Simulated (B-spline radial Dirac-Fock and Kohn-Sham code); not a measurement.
**Ac³⁺ 5p1/2: cross section and angular parameters**

System: the Ac³⁺ ion in the configuration [Xe] 4f14 5d10 6s2 6p6; threshold 242.0 eV (orbital energy of the model). Level of theory: Dirac-Hartree-Slater photoionisation with a Latter tail; cross sections with all multipoles, angular parameters from the dipole term and its interference with E2; an atomic code on a B-spline grid.

For linearly polarised light dσ/dΩ = σ/(4π) [1 + β P₂(cos θ) + (δ + γ cos²θ) sin θ cos φ], with θ from the polarisation vector and φ the angle between the beam and the projection of the electron momentum on the plane normal to the polarisation.

```csv
hν (eV),σ (kb),β,γ,δ
263,103,1.150,0.600,-0.045
292,74.0,0.679,0.539,-0.030
300,68.3,0.569,0.488,-0.022
346,47.8,0.132,0.200,0.019
364,43.0,0.038,0.114,0.032
373,?,?,?,?
400,35.9,-0.055,-0.001,0.051
436,31.3,-0.056,-0.048,0.062
471,28.1,0.002,-0.047,0.067
475,27.8,0.011,-0.045,0.067
600,21.8,0.362,0.129,0.060
807,16.5,0.847,0.411,0.034
915,14.6,1.015,0.492,0.023
1000,13.3,1.118,0.530,0.017
1020,13.1,1.140,0.536,0.016
1253.6,10.6,1.332,0.560,0.005
1510,8.68,1.460,0.525,-0.001
2000,6.13,1.591,0.398,-0.007
2110,5.71,1.610,0.368,-0.008
3120,3.32,1.696,0.144,-0.009
4790,1.69,1.720,-0.001,-0.010
7610,0.742,1.693,0.096,-0.009
8047.8,0.667,1.687,0.129,-0.009
9090,0.527,1.672,0.216,-0.008
13500,0.234,1.607,0.634,0.001
```

Task: Give the values at 373 eV.

Result: σ = 40.9 kb, β = 0.004, γ = 0.078, δ = 0.037.

Values without a named source are computed, but for edge energies of neutral atoms, which are taken from tables.
